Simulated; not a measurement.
Species: W II. Configuration: [Xe] 4f14 5d4 6s1. Calculated with a radial shooting solver on a logarithmic mesh with Libxc functionals: Dirac Kohn-Sham, BLYP, spin-unpolarised, spherical densities, point nucleus; open shells are shared between the two j in proportion to 2j + 1.

Spin-orbit splittings of the eigenvalues, e(l+1/2) - e(l-1/2), with zeta = 2 splitting/(2l+1) and mean radii in bohr:

| shell | occ. | splitting (eV) | zeta (eV) | <r> j=l-1/2 | <r> j=l+1/2 |
|---|---|---|---|---|---|
| 2p | 6 | 1353 | 902.2 | 0.06365 | 0.07161 |
| 3p | 6 | 292.6 | 195.1 | 0.1905 | 0.2053 |
| 3d | 10 | 63.63 | 25.45 | 0.1797 | 0.1842 |
| 4p | 6 | 67.86 | 45.24 | 0.4546 | 0.4879 |
| 4d | 10 | 12.50 | 5.000 | 0.5048 | 0.5162 |
| 4f | 14 | 2.238 | 0.6394 | 0.6031 | 0.6128 |
| 5p | 6 | 9.839 | 6.560 | 1.177 | 1.282 |
| 5d | 4 | 0.7739 | 0.3096 | 1.932 | 2.006 |
| 6p | 0 | 0.7829 | 0.5219 | 3.720 | 4.033 |

Timing: the calculation behind this took 0.27 s (wall time) on one thread (processor not recorded).
